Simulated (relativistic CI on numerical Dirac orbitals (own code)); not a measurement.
Ac3+: N4,5 absorption edge

Computed with this model: Dirac-Coulomb-Breit CI, orbitals from a KLI potential per configuration, model QED (radiative potential, 1s self-energy scaled to tabulated hydrogen-like ionisation energies), multiplet model of core-to-valence dipole absorption, unscaled Slater integrals; configurations [Xe] 4f14 5d10 6s2 6p6 → [Kr] 4d9 4f14 5s2 5p6 5d10 5f 6s2 6p6; 80 K; Lorentzian 4.5 eV and Gaussian 0.5 eV FWHM. Energies are those of the free ion, without screening or charge transfer. The branching ratio is the share of the lower-energy edge in the whole absorption, uncertain by about 0.02 where the edges overlap. S is read from ⟨S²⟩ = S(S + 1).

free ion: ground-state S = 0.00, centroid 661.35 eV, branching ratio 0.646. Peaks (eV, height): 649.0 (100), 684.0 (55).

The statistical ratio of this edge is 3/5 = 0.600. Values above it arise where the holes sit mainly in the j = l + 1/2 valence subshell or the ground state has high spin; values below it where core-valence Coulomb terms move weight to the upper edge, as in nearly empty shells. At deep edges of heavy elements the radial integrals of the two core levels differ, which raises the baseline.

Strongest unbroadened transitions for free ion:

| Energy (eV) | Relative strength |
| --- | --- |
| 647.85 | 1.5 |
| 649.03 | 100.0 |
| 683.88 | 55.6 |
